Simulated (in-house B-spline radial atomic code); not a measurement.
## Ionising Bk²⁺ with different functionals

Computed with a B-spline radial code for spherical atoms: scalar-relativistic (spin-free X2C) Hamiltonian, Fermi nucleus of rms radius 5.81532 fm, spin-polarised at highest spin, spherical fractional occupations for the functionals, and exact exchange of hybrids averaged over the configuration. The ionisation energy is the difference of two self-consistent energies, [Rn] 5f9 → [Rn] 5f8, without Breit or QED terms; ε is the level of the shell that loses the electron (its least bound occupied spin orbital). There is no spin-orbit coupling in this Hamiltonian.

```json
{"method": "PBE0", "rung": "global hybrid", "ΔSCF (eV)": "21.80", "-ε(5f) (eV)": "17.47"}
{"method": "B3LYP", "rung": "global hybrid", "ΔSCF (eV)": "22.02", "-ε(5f) (eV)": "17.23"}
{"method": "TPSSh", "rung": "global hybrid", "ΔSCF (eV)": "21.94", "-ε(5f) (eV)": "16.21"}
{"method": "BHandHLYP", "rung": "global hybrid", "ΔSCF (eV)": "20.95", "-ε(5f) (eV)": "19.00"}
{"method": "r2SCAN0", "rung": "global hybrid", "ΔSCF (eV)": "21.18", "-ε(5f) (eV)": "16.90"}
{"method": "B97-1", "rung": "global hybrid", "ΔSCF (eV)": "21.91", "-ε(5f) (eV)": "17.19"}
{"method": "HSE06", "rung": "range-separated hybrid", "ΔSCF (eV)": "21.74", "-ε(5f) (eV)": "17.01"}
{"method": "wB97X", "rung": "range-separated hybrid", "ΔSCF (eV)": "21.59", "-ε(5f) (eV)": "19.87"}
{"method": "CAM-B3LYP", "rung": "range-separated hybrid", "ΔSCF (eV)": "21.86", "-ε(5f) (eV)": "19.02"}
{"method": "LC-wPBE", "rung": "range-separated hybrid", "ΔSCF (eV)": "21.94", "-ε(5f) (eV)": "20.36"}
```

(1) Among the functionals, which spreads more, the ΔSCF values or the orbital energies?

(2) How do they compare with the NIST value?

Results:

(1) The orbital energies: ΔSCF values span about 1.07 eV and the orbital energies 4.15 eV.

(2) NIST lists 21.6 eV ± 0.4 (semi-empirical, ground level to ground level). Errors run from -0.65 to +0.42 eV; all lie within about twice that uncertainty, so the table can't rank the methods.

Cost: 10 timed runs behind this needed 1.5 to 12 s of wall time each (median 1.9 s), on one thread (processor not recorded).
